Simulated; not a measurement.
Reactions of H₆NOPSi, SMILES `OPN[SiH3]`.

Gas-phase electronic energies from the program, PBE0-D4/def2-TZVP geometries. CCSD(T)/CBS is the MP2 limit (def2-TZVPP, def2-QZVPP) plus CCSD(T) − MP2 in def2-TZVPP, frozen cores. This one scheme is used for every species, atoms too. Functionals use def2-TZVPP. No spin–orbit coupling; open shells (•) take unrestricted orbitals. Spin–orbit coupling would lower the free atoms: a little for O, Si. Bonds to Ga are less sure, by a few kJ/mol each and by 10 to 20 or more in all where they break to atoms, as the def2 sets lack core-valence functions. Scalar relativity is left out up to krypton. Each species was taken in one conformer, which may not be the lowest. Close contacts that the SMILES don't draw, and that count in the energies: Ga···O 2.19 Å in `OP[SiH2][GaH2]`.

| reaction | CCSD/CBS(def2) (kJ/mol) | r2SCAN-D4 (kJ/mol) | PBE-D4 (kJ/mol) |
| --- | --- | --- | --- |
| `OPN[SiH3]` + `[SiH3][GaH2]` → `OP[SiH2][GaH2]` + `N[SiH3]` | -15 | -25 | -27 |
| `OPN[SiH3]` + disilane → `OP[SiH2][SiH3]` + `N[SiH3]` | 19 | 13 | 7 |
| `OPN[SiH3]` + `C#C[SiH2][GaH2]` → `OP[SiH2][GaH2]` + `C#CN[SiH3]` | 73 | 53 | 44 |
| `OPN[SiH3]` + `[SiH3][SiH2]CS` → `OP[SiH2][SiH3]` + `[SiH3]NCS` | 83 | 75 | 66 |
| `OPN[SiH3]` + `CC[SiH3]` → `CC[SiH2]PO` + `N[SiH3]` | 18 | 12 | 6 |
| `OPN[SiH3]` + H₂S → `OPS` + `N[SiH3]` | -2 | -11 | -14 |
| `OPN[SiH3]` + H₂O → `OPO` + `N[SiH3]` | -9 | -14 | -10 |
| `OPN[SiH3]` → 6 H• + N• + O• + P• + Si• | 3167 | 3187 | 3234 |

Question: Give the CCSD(T)/CBS values in the same order. (Estimate.)

Answer: the program gave: -20, 18, 70, 83, 17, -3, -7, 3214 kJ/mol.

Largest T1 diagnostic: 0.014, for `OP[SiH2][GaH2]`.

Wall-clock times of runs on species here (3 to 14 atoms): PBE-D4/def2-TZVPP single point (16 runs), 0.2 to 4 s each on 2 to 4 threads; PBE0-D4/def2-TZVP vibrational analysis (12 runs), 0.8 s to 3.6 min each on 2 to 4 threads, plus one NVIDIA H100 GPU for one of the runs. They ran on various AMD EPYC, Arm Neoverse and Intel Xeon processors (where recorded). Some hosts and some GPUs were shared, so the times are rough. The program was a development build.
